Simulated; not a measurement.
Correlation energies from several functionals, in hartree. Species: Fe3+ [Ar] 3d5; Ge3+ [Ar] 3d10 4s1; Ac+ [Rn] 7s2. Calculated with a radial shooting solver on a logarithmic mesh with Libxc functionals: non-relativistic Kohn-Sham, LDA (Slater exchange, Perdew-Wang correlation), spin-polarised, spherical densities, point nucleus. Every spin shell is full or empty, so the densities are truly spherical. Functionals are evaluated on that one density, not self-consistently.

functional,Fe3+,Ge3+,Ac+
PW92,-2.0226,-2.7111,-9.2526
PZ,-2.0106,-2.7066,-9.2642
Wigner,-1.1361,-1.5366,-4.7475
Chachiyo,-1.9836,-2.6718,-9.1554
PBEsol,-1.1805,-1.6309,-6.1117
LYP,-1.0528,-1.4365,-4.7862
AM05,-1.8576,-2.5027,-8.7299
revTPSS,-1.0462,-1.4463,-5.5072
SCAN,-1.0189,-1.4313,-5.5129
B95,-1.2257,-1.7249,-6.8207
Tao-Mo,-0.96826,-1.3616,-5.3448

Time and hardware: 3 timed runs behind this took 0.22 to 0.46 s of wall time each, on one thread (processor not recorded).
